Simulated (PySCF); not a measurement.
# Electron correlation in Db⁹¹⁺ (dubnium, charge +91)

[Ne] 3s2 3p2, high-spin 3P determinant. All numbers are calculated (PySCF 2.14, scalar relativity by spin-free X2C-1e, in an even-tempered Gaussian basis (16 s from 37 bohr⁻², ratio 2.5; 13 p from 48 bohr⁻², ratio 2.5; 4 d from 180 bohr⁻², ratio 2.7; 4 f from 270 bohr⁻², ratio 2.7)). Frozen: 1s2; 12 electrons correlated; the 18 highest virtual orbitals of each spin left out.

```csv
level,correlation energy (mhartree)
CCSD,-596.08
(T),-0.15
CCSD(T),-596.23
```

Diagnostics: T1 = 7.5e-05, D1 = 0.0003, largest double amplitude 0.012.

Question: Is a single reference adequate?

Answer: Yes, within this model without spin-orbit coupling: T1 lies below 0.03 and no double amplitude reaches 0.07.

At this charge the one-electron X2C treatment keeps the bare 1/r₁₂, with no two-electron picture change or Breit term. The effect here is smaller than on the frozen 1s shell; and a scalar Hamiltonian misses the large spin-orbit splitting of the p shells, which matters for ns² → np² pairs.

Spin-orbit coupling is strong in this species, so the high-spin LS determinant is a model state.
